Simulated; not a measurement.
The same path of CF3 + H4Si (9 atoms, charge 0, multiplicity 2) was run twice with different band settings. Lost on the way: Si1–H2. Made: H2–C6.

These are results of UKS r2SCAN/def2-SVP, not measurements.

Relaxed end points:

```xyz
9
Properties=species:S:1:pos:R:3
Si 0.012 0.015 -0.520
H 0.024 0.032 0.974
H 1.414 0.009 -1.026
H -0.698 1.227 -1.022
H -0.696 -1.211 -0.992
C -0.030 -0.039 3.863
F -0.685 -1.064 4.374
F 1.245 -0.073 4.198
F -0.585 1.104 4.214
```

```xyz
9
Properties=species:S:1:pos:R:3
Si 0.001 0.001 -0.749
H -0.001 -0.001 2.502
H 1.431 0.002 -1.172
H -0.713 1.239 -1.172
H -0.713 -1.236 -1.174
C -0.001 -0.001 3.607
F -0.678 -1.054 4.073
F 1.249 -0.061 4.074
F -0.575 1.111 4.074
```

Common settings: spring 5.0 eV/Å²; optimiser quadratic models (default); start path through a guess of the saddle point; force threshold 0.05 eV/Å; iteration limit 60; end points relaxed.

| run | movable images | climbing image |
| --- | --- | --- |
| 1 | 7 | yes |
| 2 | 6 | no |

Q: What does each run give, and how far can it be trusted?

A: Run 1: converged after 11 iterations, highest image 0.146 eV above the first end. A vibrational analysis at the climbing image gives one clearly imaginary mode, 557i cm⁻¹, and a faint second one (35i cm⁻¹) that may be numerical noise or a soft torsion: probably a first-order saddle point.
Run 2: converged after 11 iterations, highest image 0.123 eV above the first end. No image climbed, so the highest image needn't sit at the top of the path.

Wall-clock times: r2SCAN/def2-SVP relaxation (2 runs, 9 atoms), 13 to 16 s each; r2SCAN/def2-SVP vibrational analysis, 74 s; r2SCAN/def2-SVP path search (2 runs, 9 atoms), 3.3 to 3.7 min each. They ran on 4 threads of Arm Neoverse V1. The times give a sense of scale, and aren't a controlled comparison. The hosts were shared, and the program was a development build.
